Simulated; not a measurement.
Reactions of CH₅Cl₂GeN (`C[NH][GeH]([Cl])[Cl]`).

Calculated with an electronic-structure code (gas phase, PBE0-D4/def2-TZVP geometries, no zero-point term in ΔE). CCSD(T)/CBS adds triple-zeta CCSD(T) − MP2 to the extrapolated MP2 energy (def2 sets, frozen cores). This one scheme is used for every species, atoms too. No spin–orbit coupling; open shells (•) take unrestricted orbitals. Spin–orbit coupling would lower the free atoms: a little for C, Cl; clearly for Ge. Bonds to Br, Ge are less sure, by a few kJ/mol each and by 10 to 20 or more in all where they break to atoms, as the def2 sets lack core-valence functions. Scalar relativity is left out up to krypton. Each species was taken in one conformer, which may not be the lowest.

(1) Order these by ΔE at CCSD(T)/CBS, lowest first. (Best estimate.)
A. `C[NH][GeH]([Cl])[Cl]` → `[Cl][GeH][Cl]`• + `C[NH]`•
B. `C[NH][GeH]([Cl])[Cl]` → `[Cl][Ge][Cl]` + CH₃NH₂
C. `C[NH][GeH]([Cl])[Cl]` → C• + 2 Cl• + Ge• + 5 H• + N•
D. `C[NH][GeH]([Cl])[Cl]` + CH₃OH → `C[NH][GeH]([Cl])[O]C` + HCl
E. `C[NH][GeH]([Cl])[Cl]` + GeH₄ → `[Cl][GeH]([Cl])[GeH3]` + CH₃NH₂
F. `C[NH][GeH]([Cl])[Cl]` + H₂ → `[Cl][GeH2][Cl]` + CH₃NH₂
G. `C[NH][GeH]([Cl])[Cl]` → `[Cl][GeH2][Cl]` + `C=N`
H. `C[NH][GeH]([Cl])[Cl]` + `[OH][Al]([OH])[Br]` → `[Cl][GeH]([Cl])[Br]` + `C[NH][Al]([OH])[OH]`

Largest T1 diagnostic: 0.013, for `C[NH]`•.

Results:

(1) E (-0.10 eV), F (+0.08 eV), H (+0.29 eV), D (+0.37 eV), B (+0.71 eV), G (+1.54 eV), A (+3.88 eV), C (+34.37 eV).

Wall-clock times of runs on species here (2 to 14 atoms): PBE0-D4/def2-TZVP relaxation (16 runs), 0.15 to 72 s each on 2 to 4 threads, plus one NVIDIA H100 GPU for one of the runs; PBE0-D4/def2-TZVP vibrational analysis (14 runs), 0.15 s to 6 min each on 2 to 4 threads. They ran on various AMD EPYC, Arm Neoverse and Intel Xeon processors (where recorded). Some hosts and some GPUs were shared, so the times are rough. The program was a development build.
